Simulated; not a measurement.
Reaction (hydrogenolysis of the Si–Cl bond): `Cl[SiH2]C1=CS1` + H₂ → `[SiH3]C1=CS1` + HCl

Computed with an electronic-structure code on PBE0-D4/def2-TZVP structures; ΔE is electronic, products minus reactants. CCSD(T)/CBS is the MP2 limit (def2-TZVPP, def2-QZVPP) plus CCSD(T) − MP2 in def2-TZVPP, frozen cores. This one scheme is used for every species. Functionals use def2-TZVPP. HSE06 is defined as in plane-wave codes. One conformer a species, not always the lowest.

Is it downhill or uphill in electronic energy at CCSD(T)/CBS, and by how much? (Estimate.)

The program gave: Uphill: ΔE = +18.3 kcal/mol.

What do these levels give: BLYP-D4, r2SCAN0-D4, BHLYP-D4, HSE06, RPA@PBE/def2-TZVPP, HF/def2-SVP? (Best estimate.)

The calculation gave: BLYP-D4 18.3, r2SCAN0-D4 18.7, BHLYP-D4 17.8, HSE06 16.9, RPA@PBE/def2-TZVPP 15.8, HF/def2-SVP 13.1 kcal/mol.

Largest T1 diagnostic among the species: 0.013.

At CCSD(T), def2-SVP lies −4.3 kcal/mol from the extrapolated value and def2-TZVPP −1.4 kcal/mol. The D4 term adds +1.8 kcal/mol with B3LYP and +1.0 kcal/mol with PBE0; it sums over pairs of atoms, weighted by their polarisabilities, and B3LYP, whose exchange is more repulsive, gets the larger term.

B3LYP here is the variant with VWN-RPA as its local correlation; programs differ in this.

Wall times of runs on species here (2 to 8 atoms): CCSD(T)/def2-QZVPP single point (2 runs), 0.15 to 0.95 s each; PBE0-D4/def2-TZVP vibrational analysis (4 runs), 0.15 s to 3.8 min each. They ran on 2 threads of Arm Neoverse V1 (where recorded). Some hosts were shared with other jobs. The program was a development build.
